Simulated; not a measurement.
`C[SiH](F)CF` + H₂O → `C[SiH](O)CF` + H–F  (formal hydrolysis of the Si–F bond)

Isolated molecules relaxed with PBE0-D4/def2-TZVP; ΔE leaves out vibrations. CBS: MP2 limit from def2 TZ/QZ plus the TZ coupled-cluster correction, frozen cores. This one scheme is used for every species. Functionals use def2-TZVPP. One conformer a species, not always the lowest.

`C[SiH](F)CF`:

```xyz
11

C    -0.320   -0.629   -1.410
Si   -0.183    0.704   -0.136
F    -1.631    1.331    0.165
C     0.443    0.021    1.510
F     1.687   -0.574    1.298
H    -1.023   -1.405   -1.095
H    -0.657   -0.227   -2.368
H     0.657   -1.096   -1.561
H     0.699    1.810   -0.589
H     0.562    0.804    2.267
H    -0.234   -0.738    1.919
```

H₂O:

Z-matrix (Å, degrees):
```
O
H 1 0.960
H 1 0.960 2 105.1
```

`C[SiH](O)CF`:

```xyz
12

C     0.464    1.063    1.129
Si    0.250    0.303   -0.556
O    -0.978    1.000   -1.408
C    -0.087   -1.549   -0.363
F    -1.268   -1.715    0.375
H     0.594    2.145    1.055
H    -0.406    0.864    1.760
H     1.343    0.649    1.631
H     1.466    0.473   -1.392
H    -1.866    0.884   -1.068
H     0.717   -2.072    0.168
H    -0.227   -2.043   -1.330
```

H–F:

Cartesian coordinates in Å:
```
F -0.275 0.292 0.225
H 0.275 -0.292 -0.225
```

| level | ΔE (kJ/mol) |
| --- | --- |
| PBE-D4 | 42.0 |
| PBE0-D4 | 41.7 |
| PBE | 44.4 |
| r2SCAN | 45.6 |
| MP2/def2-TZVPP | 40.1 |
| CCSD/def2-TZVPP | 43.3 |
| CCSD(T)/def2-TZVPP | 41.8 |
| SCS-MP2/def2-QZVPP | 44.0 |

Task: What does CCSD(T)/CBS give? (Estimate.)

Result: the program gave: +43.1 kJ/mol. The listed levels differ from it by -1.1, -1.4, 1.3, 2.5, -3.0, 0.2, -1.3, 0.9 kJ/mol.

Largest T1 diagnostic among the species: 0.011.

The D4 term adds −3.8 kJ/mol with B3LYP and −2.1 kJ/mol with PBE0; it sums over pairs of atoms, weighted by their polarisabilities, and B3LYP, whose exchange is more repulsive, gets the larger term. In def2-TZVPP, CCSD(T) changes the Hartree–Fock value by −9.0 kJ/mol (the triples alone add −1.5 kJ/mol) and MP2 changes it by −10.7 kJ/mol.

B3LYP here is the variant with VWN-RPA as its local correlation; programs differ in this.

CCSD(T)/CBS has its own doubt, a few kJ/mol and more with outer-core shells, so smaller differences from it don't rank the levels.

Wall-clock times of runs on species here (2 to 12 atoms): CCSD(T)/def2-QZVPP single point (2 runs), 0.75 to 1.4 s each on 2 threads; PBE-D4/def2-TZVPP single point (4 runs), 0.2 to 2.9 s each on 2 to 4 threads; PBE0-D4/def2-TZVP vibrational analysis (3 runs), 0.8 s to 2.9 min each on 2 to 4 threads; PBE0-D4/def2-TZVP relaxation (4 runs), 0.76 to 34 s each on 2 to 4 threads; MP2/def2-QZVPP single point (2 runs), 20 to 27 s each on 4 threads; CCSD(T)/def2-TZVPP single point (4 runs), 0.25 s to 2.4 min each on 2 to 4 threads. They ran on Arm Neoverse V2 or Intel Xeon Platinum 8259CL (where recorded). Some hosts were shared with other jobs. The program was a development build.
